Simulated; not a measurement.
The numbers below are computed, except where a source is named.
The astatine ion At33+, configuration [Kr] 4d10 4f6. Level of theory: scalar-relativistic Kohn-Sham, PBEsol, spin-polarised, spherical densities, finite nucleus; open shells are filled with parallel spins first (spin-orbit coupling, left out, can overturn this in heavy ions); Fermi nuclear charge, rms radius 5.5391 fm (a radial shooting solver on a logarithmic mesh with Libxc functionals).

Normalised radial functions P(r) = r R(r), r in bohr:

```
   r/bohr * 4p up (the largest magnitude, 1.94, reaches the edge; | marks zero)
0.0006681                             *
0.0007532                             *
0.0008493                             *
0.0009653                             *
 0.001088                             *
 0.001227                             *
 0.001384                             *
  0.00156                             *
 0.001759                             *
 0.001983                             *
 0.002236                             *
 0.002541                             |*
 0.002865                             |*
  0.00323                             |*
 0.003642                             |*
 0.004107                             |*
  0.00463                             |*
 0.005221                             | *
 0.005886                             | *
  0.00669                             | *
 0.007543                             |  *
 0.008505                             |  *
 0.009589                             |   *
  0.01081                             |    *
  0.01219                             |    *
  0.01374                             |     *
   0.0155                             |      *
  0.01761                             |       *
  0.01986                             |        *
  0.02239                             |         *
  0.02525                             |          *
  0.02846                             |          *
  0.03209                             |          *
  0.03618                             |          *
   0.0408                             |          *
  0.04637                             |        *
  0.05228                             |      *
  0.05895                             |   *
  0.06646                             *
  0.07494                         *   |
  0.08449                     *       |
  0.09526                 *           |
   0.1074              *              |
   0.1221             *               |
   0.1376             *               |
   0.1552                *            |
    0.175                      *      |
   0.1973                             *
   0.2224                             |       *
   0.2508                             |               *
   0.2828                             |                     *
   0.3214                             |                         *
   0.3624                             |                          *
   0.4086                             |                        *
   0.4606                             |                    *
   0.5194                             |               *
   0.5856                             |          *
   0.6603                             |      *
   0.7444                             |   *
   0.8461                             | *
    0.954                             |*
    1.076                             *
    1.213                             *
```

4p up: eigenvalue -1841.4 eV, 2 radial nodes at r = 0.0669, 0.198 bohr, <r> = 0.369 bohr, 90 % of the charge inside 0.529 bohr.

Cost: the calculation behind this took 0.28 s on one thread (processor not recorded).
